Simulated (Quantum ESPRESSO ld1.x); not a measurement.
Ra IV, 85 electrons, occupied as [Hg] 6p4.5 7p0.5 (fractional occupations, a model configuration). All-electron calculation, Dirac Kohn-Sham, BLYP, spin-unpolarised, spherical densities, point nucleus; open shells are shared between the two j in proportion to 2j + 1. Program: ld1.x of Quantum ESPRESSO 7.5.

Unscreened Slater integrals over Kohn-Sham orbitals (eV). Large and small components are both included. Empty in this configuration: 6d3/2.

\begin{tabular}{lr}
integral & value \\ \hline
F0(7p3/2,7p3/2) & 5.5753 \\
F2(7p3/2,7p3/2) & 3.0762 \\
F0(7p3/2,7p1/2) & 5.7854 \\
G2(7p3/2,7p1/2) & 3.0669 \\
F0(7p3/2,6p3/2) & 6.8472 \\
F2(7p3/2,6p3/2) & 2.1378 \\
G0(7p3/2,6p3/2) & 0.40817 \\
G2(7p3/2,6p3/2) & 0.58970 \\
F0(7p3/2,6p1/2) & 6.9522 \\
G2(7p3/2,6p1/2) & 0.62605 \\
F0(7p3/2,6d3/2) & 6.4853 \\
F2(7p3/2,6d3/2) & 2.6992 \\
G1(7p3/2,6d3/2) & 1.2741 \\
G3(7p3/2,6d3/2) & 1.0910 \\
F0(7p1/2,7p1/2) & 6.0386 \\
F0(7p1/2,6p3/2) & 7.3180 \\
G2(7p1/2,6p3/2) & 0.65622 \\
F0(7p1/2,6p1/2) & 7.4362 \\
G0(7p1/2,6p1/2) & 0.42646 \\
F0(7p1/2,6d3/2) & 6.8976 \\
G1(7p1/2,6d3/2) & 1.9539 \\
F0(6p3/2,6p3/2) & 12.002 \\
F2(6p3/2,6p3/2) & 6.6024 \\
F0(6p3/2,6p1/2) & 12.600 \\
G2(6p3/2,6p1/2) & 6.6337 \\
F0(6p3/2,6d3/2) & 9.9996 \\
F2(6p3/2,6d3/2) & 5.0100 \\
G1(6p3/2,6d3/2) & 5.6788 \\
G3(6p3/2,6d3/2) & 3.5901 \\
F0(6p1/2,6p1/2) & 13.347 \\
F0(6p1/2,6d3/2) & 10.281 \\
G1(6p1/2,6d3/2) & 4.6589 \\
F0(6d3/2,6d3/2) & 8.8648 \\
F2(6d3/2,6d3/2) & 4.8188 \\
\end{tabular}

Cost: the calculation behind this needed 1 s of wall time on one thread (processor not recorded).
